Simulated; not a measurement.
All-electron atom: the selenium ion Se+ in [Ar] 3d10 4s2 4p3 (the NIST ground configuration). All-electron calculation, Dirac Kohn-Sham, PBEsol, spin-unpolarised, spherical densities, point nucleus; open shells are shared between the two j in proportion to 2j + 1; speed of light set to 13703.6 atomic units (100 times the physical value, a model run). Program: a radial shooting solver on a logarithmic mesh with Libxc functionals.

Radial electron density D(r) = 4 pi r^2 rho(r):

```
   r/bohr * D(r) (the largest magnitude, 49.2, reaches the edge; | marks zero)
 0.001689 |*
 0.001935 |*
   0.0022 | *
  0.00252 | *
 0.002887 |  *
 0.003308 |  *
  0.00379 |   *
 0.004342 |    *
 0.004934 |      *
 0.005653 |       *
 0.006477 |         *
 0.007421 |            *
 0.008502 |              *
  0.00974 |                  *
  0.01107 |                     *
  0.01268 |                         *
  0.01453 |                             *
  0.01665 |                                 *
  0.01907 |                                     *
  0.02185 |                                         *
  0.02483 |                                           *
  0.02845 |                                             *
   0.0326 |                                             *
  0.03735 |                                             *
  0.04279 |                                           *
  0.04863 |                                         *
  0.05572 |                                      *
  0.06383 |                                     *
  0.07313 |                                      *
  0.08378 |                                        *
  0.09599 |                                            *
   0.1091 |                                                 *
    0.125 |                                                     *
   0.1432 |                                                      *
   0.1641 |                                                    *
    0.188 |                                              *
   0.2153 |                                       *
   0.2448 |                                 *
   0.2804 |                             *
   0.3213 |                             *
   0.3681 |                               *
   0.4217 |                                   *
   0.4793 |                                    *
   0.5491 |                                  *
   0.6291 |                            *
   0.7207 |                     *
   0.8257 |               *
    0.946 |         *
    1.075 |      *
    1.232 |    *
    1.411 |   *
    1.617 |   *
    1.852 |  *
    2.122 |  *
    2.412 | *
    2.763 |*
    3.166 |*
    3.627 *
    4.156 *
    4.761 *
    5.411 *
      6.2 *
    7.103 *
```

D(r) has 3 maxima, at r = 0.0321, 0.141, 0.475 bohr, and minima at 0.0659, 0.301 bohr, inside which lie 2.08, 11.05 electrons.

Run time: the calculation behind this took 0.14 s of wall time on one thread of Arm Neoverse N1. The host was shared with other jobs, which can slow a run.
